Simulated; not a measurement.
Pulling the pair apart

The pair of Cl⁻ (SMILES [Cl-], atom 1) and C2H3N (SMILES CC#N, atoms 2–7), both closed shells, in one local arrangement (a lower one may exist), relaxed at PBE0-D4/def2-TZVPD:

```xyz
7
angstrom
Cl -0.2773 -0.3097 -3.0852
C -0.1826 -0.2552 0.2300
C 0.5146 0.6802 1.0811
N 1.0672 1.4214 1.7690
H 0.1808 -1.2673 0.4178
H -1.2530 -0.2203 0.4416
H -0.0497 -0.0487 -0.8543
```

C2H3N is shifted rigidly along the line between the mean atom positions of the two fragments (negative: closer). Counterpoise interaction energies in kJ/mol. Computed with an electronic-structure code (basis: def2-TZVPPD); correlated methods freeze the cores. B3LYP uses VWN-RPA correlation.

```
shift (Å)    MP2  B3LYP-D4     HF
    -0.23  -51.2     -57.7  -34.9
    -0.11  -55.9     -62.0  -43.1
     0.00  -57.9     -63.6  -47.9
     0.11  -58.1     -63.4  -50.3
     0.27  -56.4     -61.3  -51.0
     0.56  -50.6     -54.8  -48.2
     1.13  -38.8     -41.8  -38.9
     2.26  -23.6     -25.8  -24.7
```

(1) What does CCSD(T) give at these shifts? (An estimate is asked for; the value comes from the calculation.)

T1 diagnostic: at most 0.012.

## Answers

(1) Computed: -49.4, -54.7, -57.0, -57.4, -56.0, -50.5, -38.8, -23.6 kJ/mol. For zero shift, CCSD(T) at an estimated basis limit (MP2 extrapolated from triple and quadruple zeta, plus CCSD(T) − MP2 in triple zeta) gives -60.3 kJ/mol. These are counterpoise interaction energies, counted from the two frozen fragments.

For scale, one of the runs: CCSD(T)/def2-TZVPPD, 213 basis functions, launched by `dft run in.yaml --threads 4 --pin off --events-out ev --progress --plain --max-ram 9574MiB`. Hardware: 4 CPU threads of an Arm Neoverse V2, shared host. Wall time 19 s; peak host memory 1.9 GiB.
